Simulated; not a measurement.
The numbers below are computed, except where a source is named.
Species: Md21+. Configuration: [Hg] (the NIST ground configuration).

Level of theory: scalar-relativistic Kohn-Sham, SCAN, spin-polarised, spherical densities, finite nucleus; meta-GGA in the generalised Kohn-Sham scheme; Fermi nuclear charge, rms radius 5.89 fm (estimated from 0.836 A^(1/3) + 0.57 fm) (a radial shooting solver on a logarithmic mesh with Libxc functionals).

Energy parts (Ry):
| part | energy |
|---|---|
| total | -70936.3512 |
| kinetic | 87240.7156 |
| electron-nucleus | -180120.4977 |
| Hartree | 23026.9510 |
| exchange-correlation | -1083.5201 |

Orbitals (lengths in bohr, moments of r in powers of bohr; r(90%) holds 90 % of the orbital's charge):
orbital  occ.  eigenvalue (Ry)      <r>  r(90%)  <1/r>
1s          2        -10793.62  0.01181  0.0221  146.7
2s          2        -2126.845  0.04948  0.0777  34.69
2p          6        -1708.386  0.04750  0.0779  27.27
3s          2        -581.0660   0.1280   0.188  12.65
3p          6        -466.9625   0.1345   0.201  10.61
3d         10        -381.7214   0.1231   0.190  9.710
4s          2        -182.6545   0.2741   0.391  5.553
4p          6        -145.3247   0.2991   0.431  4.761
4d         10        -112.6303   0.3087   0.455  4.293
4f         14        -80.02514   0.2971   0.454  3.958
5s          2        -68.56212   0.5465   0.766  2.617
5p          6        -56.09201   0.6094   0.857  2.262
5d         10        -44.06133   0.6736   0.959  1.985
6s          2        -33.58419   0.9943    1.37  1.394

The highest occupied level is 6s at -456.94 eV. The density falls to 0.001 e/bohr^3 at r = 1.90 bohr.

Time and hardware: the run behind this needed 0.29 s (wall time) on one thread (processor not recorded).
